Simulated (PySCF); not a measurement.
Intended: pinacolborane (C₆H₁₃BO₂), singlet, geometry from GFN2-xTB, MP2/STO-3G (PySCF).

Here is a job for PySCF.
```python
from pyscf import gto, scf, mp

mol = gto.Mole()
mol.atom = '''
C    -1.77504489   -0.15419211    0.95810353
C    -0.76840575   -0.13730342   -0.19880335
C    -1.15823124   -1.21383039   -1.21017274
O    -0.86942477    1.14841393   -0.81692468
B     0.21679455    1.88224231   -0.47765229
O     1.13781395    1.18178064    0.22559658
C     0.73092190   -0.18813684    0.28138958
C     0.93589637   -0.71651378    1.70003172
C     1.64641146   -0.96262237   -0.67469209
H    -2.76727097    0.03377745    0.55440757
H    -1.54858855    0.63559343    1.66969349
H    -1.77551462   -1.11521817    1.46352174
H    -2.20548957   -1.08539787   -1.47234630
H    -0.57277491   -1.13035295   -2.12003870
H    -1.02218357   -2.20221407   -0.77984665
H     0.34570089    3.00142624   -0.76166501
H     0.43205319   -0.09141387    2.43008365
H     0.43205319   -0.09141387    2.43008365
H     1.99904572   -0.70697816    1.92719343
H     0.56858196   -1.73602217    1.77924377
H     1.55575249   -0.57339505   -1.68547743
H     2.67628670   -0.82371634   -0.35394660
H     1.41402789   -2.02326310   -0.66707659
'''
mol.basis = 'sto-3g'
mol.verbose = 4
mol.build()

mf = scf.RHF(mol)
mf.kernel()

pt = mp.MP2(mf)
pt.kernel()
print('E(MP2) = %.10f' % pt.e_tot)
```

What the program printed (banner, timings and long lists left out):

```
Traceback (most recent call last):
  File "input.py", line 31, in <module>
  File "site-packages/pyscf/gto/mole.py", line 2604, in build
  File "site-packages/pyscf/gto/mole.py", line 2392, in nelec
RuntimeError: Electron number 71 and spin 0 are not consistent
Note mol.spin = 2S = Nalpha - Nbeta, not 2S+1
```

Task: What went wrong, and how is it mended?

Result: The line of atom 17 was pasted twice. The program stops before any SCF cycle: `RuntimeError: Electron number 71 and spin 0 are not consistent`. Mend: delete the second copy.
```diff
-H     0.43205319   -0.09141387    2.43008365
```
The mended run converges to -404.66878 Eh.
